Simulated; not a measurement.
Basis sets compared for Ru(fmdH)3 (C3H9N6Ru). Total charge 0; doublet. Geometry PBE0-D4/def2-SVP. The program on 4 threads of Arm Neoverse V1 on a shared host; times are rough, and most runs start from earlier orbitals.

```csv
atom,x (Å),y (Å),z (Å)
Ru1,0.000,0.001,0.000
N2,0.480,-0.489,-1.955
C3,0.227,0.724,-2.400
N4,-0.160,1.506,-1.415
H5,0.977,-1.160,-2.526
H6,0.326,1.041,-3.454
H7,-0.586,2.405,-1.599
N8,0.640,-1.615,1.128
C9,1.893,-1.211,1.134
N10,2.018,-0.084,0.465
H11,0.325,-2.343,1.755
H12,2.724,-1.743,1.632
H13,2.928,0.263,0.193
N14,-2.069,-0.079,0.079
C15,-2.120,0.486,1.266
N16,-0.908,0.764,1.699
H17,-2.900,-0.174,-0.490
H18,-3.051,0.699,1.823
H19,-0.744,1.010,2.666
```

In the def2 sets Ru takes a core potential; there is no spin–orbit coupling.

Binding counts from free atoms (Ru quintet, N quartet, C triplet, H doublet) in the same basis, without a counterpoise term.

```json
{"level": "PBE-D4/def2-SVP", "functions": "202", "energy (Eh)": "-542.3777", "HOMO (eV)": "-3.50", "LUMO (eV)": "-2.45", "binding per atom (eV)": "4.36", "wall time": "7 s"}
{"level": "PBE0-D4/def2-SVP", "functions": "202", "energy (Eh)": "-542.3344", "HOMO (eV)": "-5.05", "LUMO (eV)": "-1.14", "binding per atom (eV)": "4.16", "wall time": "11 s"}
```

Problem. Estimate the rows for PBE-D4/def2-TZVP (with forces), PBE0-D4/def2-TZVP.

Solution. 
```tsv
level	functions	energy (Eh)	HOMO (eV)	LUMO (eV)	binding per atom (eV)	wall time
PBE-D4/def2-TZVP (with forces)	373	-542.9062	-3.72	-2.73	4.31	15 s
PBE0-D4/def2-TZVP	373	-542.8588	-5.23	-1.38	4.12	45 s
```
